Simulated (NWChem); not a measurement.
```
              SMILES     formula       geometry optimised at
-  -----------------  ----------  --------------------------
A         OB1C=CN=C1     C3H4BNO  B3LYP/6-31G* (spherical d)
B  C[Si@@H](Cl)C(F)F  C2H5ClF2Si               PBE0/def2-SVP
C         O=CB1C=NC1     C3H4BNO  B3LYP/6-31G* (spherical d)
D       B1(O)C=CC=N1     C3H4BNO  B3LYP/6-31G* (spherical d)
```

Task: Rank by dipole moment, lowest first, as NWChem gives it at M06-2X/def2-SVP. Flexible species stand in one conformer each, which need not be the lowest.

Result: D (0.93 D), C (1.63 D), A (2.12 D), B (3.29 D)
